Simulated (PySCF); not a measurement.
A survey of ³³S NMR shifts

- geometry from GFN2-xTB
- NMR shieldings at PBE0/pcSseg-1/GIAO
- code: PySCF 2.14
- no solvent, one computed conformer, equivalent nuclei averaged, non-relativistic

Shieldings were converted by a linear fit to measured shifts: ³³S: δ = 158.28 − 0.937σ (rms 33.3 ppm, 20 shifts vs sulfate, solution or neat liquid). Occasional misses reach two or three times the rms, and more in compound classes unlike the fitted ones.

Task: Give the ³³S shifts of `CC[C@@H](C)[S@@](C)=O`.

Result: 
```json
{"compound": "CC[C@@H](C)[S@@](C)=O", "environment": "sulfoxide sulfur", "δ (ppm)": "-40"}
```

Task: Match the shifts 275, -4, -186, -330 ppm to `COC(=O)c1pc(C)cs1`, `c1cc2sccc2o1`, `CCO[C@H](C)SC`, `OCC1=COC1=S`.

Result: 275: OCC1=COC1=S (thione sulfur); -4: COC(=O)c1pc(C)cs1 (aromatic ring sulfur); -186: c1cc2sccc2o1 (aromatic ring sulfur); -330: CCO[C@H](C)SC (sulfide sulfur).

Timing: 5 timed runs behind this (PBE0/pcSseg-1 NMR shielding; inputs of 11 to 19 atoms) took 20 to 56 s of wall time each (median 30 s), on one thread of Arm Neoverse V1 (where recorded). Some hosts were shared, so the times are rough.
